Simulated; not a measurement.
Results at the PBE0-D4/def2-TZVP geometry: size of the dipole moment (B3LYP/def2-TZVPP) 4.01 D; size of the dipole moment (ωB97M-V/def2-TZVPP) 4.07 D; LUMO energy (PBE/def2-TZVPP) -2.34 eV.

Each molecule was computed in one conformer, which needn't be the lowest.

(1) Which molecule gave them?
A. `C/C(C=O)=C\Cl`
B. `C=CN[SiH2][AlH2]`
C. `C[N]1[AlH][CH]1[SiH3]`
D. `CC1(S)[SiH2]C1=S`

## Answers

(1) B. The others give `CC1(S)[SiH2]C1=S`: 1.97, 1.95, -3.43; `C[N]1[AlH][CH]1[SiH3]`: 2.03, 2.12, -1.73; `C/C(C=O)=C\Cl`: 2.12, 2.00, -2.81.

B3LYP here is the variant with VWN-RPA as its local correlation; programs differ in this.

Wall time of a run on species here: PBE0-D4/def2-TZVP vibrational analysis, 4.5 min. It ran on 4 threads (processor not recorded). Development build of the program.
